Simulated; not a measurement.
InMe2(OiPr) (C5H13InO). Charge 0, multiplicity 1. Geometry PBE-D4/def2-SVP.

Cartesian coordinates in Å:
```
In -0.597 0.172 1.553
C -0.819 1.951 2.767
H -0.204 2.752 2.316
H -0.488 1.762 3.807
H -1.881 2.266 2.785
C -1.127 -1.938 1.559
H -1.653 -2.218 2.490
H -0.201 -2.539 1.462
H -1.777 -2.150 0.688
O 0.489 0.699 -0.104
C 0.732 -0.183 -1.182
C 2.068 0.197 -1.825
C -0.421 -0.125 -2.193
H 0.815 -1.247 -0.830
H 2.023 1.242 -2.197
H 2.322 -0.470 -2.675
H 2.884 0.140 -1.077
H -1.374 -0.441 -1.719
H -0.551 0.915 -2.557
H -0.241 -0.785 -3.068
```

In the def2 sets In takes a core potential; there is no spin–orbit coupling.

(1) Estimate the orbital energies around the gap (eV) with PBE-D4/def2-SVP, PBE-D4/def2-TZVP, BLYP-D4/def2-TZVP, BLYP-D4/def2-TZVPD, PBE0-D4/def2-TZVP.

Answers

(1) 
```json
{"orbital": "HOMO−5", "PBE-D4/def2-SVP": "-8.16", "PBE-D4/def2-TZVP": "-8.27", "BLYP-D4/def2-TZVP": "-8.16", "BLYP-D4/def2-TZVPD": "-8.19", "PBE0-D4/def2-TZVP": "-9.73"}
{"orbital": "HOMO−4", "PBE-D4/def2-SVP": "-7.96", "PBE-D4/def2-TZVP": "-8.03", "BLYP-D4/def2-TZVP": "-7.95", "BLYP-D4/def2-TZVPD": "-7.97", "PBE0-D4/def2-TZVP": "-9.44"}
{"orbital": "HOMO−3", "PBE-D4/def2-SVP": "-7.78", "PBE-D4/def2-TZVP": "-7.86", "BLYP-D4/def2-TZVP": "-7.77", "BLYP-D4/def2-TZVPD": "-7.79", "PBE0-D4/def2-TZVP": "-9.19"}
{"orbital": "HOMO−2", "PBE-D4/def2-SVP": "-6.42", "PBE-D4/def2-TZVP": "-6.50", "BLYP-D4/def2-TZVP": "-6.34", "BLYP-D4/def2-TZVPD": "-6.36", "PBE0-D4/def2-TZVP": "-7.64"}
{"orbital": "HOMO−1", "PBE-D4/def2-SVP": "-5.47", "PBE-D4/def2-TZVP": "-5.63", "BLYP-D4/def2-TZVP": "-5.53", "BLYP-D4/def2-TZVPD": "-5.57", "PBE0-D4/def2-TZVP": "-6.98"}
{"orbital": "HOMO", "PBE-D4/def2-SVP": "-5.29", "PBE-D4/def2-TZVP": "-5.46", "BLYP-D4/def2-TZVP": "-5.37", "BLYP-D4/def2-TZVPD": "-5.40", "PBE0-D4/def2-TZVP": "-6.86"}
{"orbital": "LUMO", "PBE-D4/def2-SVP": "-1.46", "PBE-D4/def2-TZVP": "-1.57", "BLYP-D4/def2-TZVP": "-1.54", "BLYP-D4/def2-TZVPD": "-1.56", "PBE0-D4/def2-TZVP": "-0.87"}
{"orbital": "LUMO+1", "PBE-D4/def2-SVP": "-0.98", "PBE-D4/def2-TZVP": "-1.26", "BLYP-D4/def2-TZVP": "-1.24", "BLYP-D4/def2-TZVPD": "-1.45", "PBE0-D4/def2-TZVP": "-0.45"}
{"orbital": "LUMO+2", "PBE-D4/def2-SVP": "0.55", "PBE-D4/def2-TZVP": "0.05", "BLYP-D4/def2-TZVP": "0.08", "BLYP-D4/def2-TZVPD": "-0.10", "PBE0-D4/def2-TZVP": "0.70"}
{"orbital": "LUMO+3", "PBE-D4/def2-SVP": "0.91", "PBE-D4/def2-TZVP": "0.20", "BLYP-D4/def2-TZVP": "0.23", "BLYP-D4/def2-TZVPD": "0.03", "PBE0-D4/def2-TZVP": "0.85"}
{"orbital": "LUMO+4", "PBE-D4/def2-SVP": "1.62", "PBE-D4/def2-TZVP": "1.03", "BLYP-D4/def2-TZVP": "1.03", "BLYP-D4/def2-TZVPD": "0.22", "PBE0-D4/def2-TZVP": "1.76"}
{"orbital": "LUMO+5", "PBE-D4/def2-SVP": "2.04", "PBE-D4/def2-TZVP": "1.15", "BLYP-D4/def2-TZVP": "1.18", "BLYP-D4/def2-TZVPD": "0.59", "PBE0-D4/def2-TZVP": "1.91"}
```

Wall time of the runs with 20 atoms in the input: PBE-D4/def2-SVP single point, 2 s; PBE-D4/def2-TZVP single point, 3.5 s; BLYP-D4/def2-TZVP single point, 4.6 s; PBE0-D4/def2-TZVP single point, 6.5 s; BLYP-D4/def2-TZVPD single point, 7 s. They ran on 4 threads of Arm Neoverse V2. Launch command: `dft run in.yaml --threads 4 --pin off --events-out ev --progress --plain --max-ram 4787MiB`. This isn't a like-for-like benchmark. The hosts were shared with other jobs. The program was a development build.
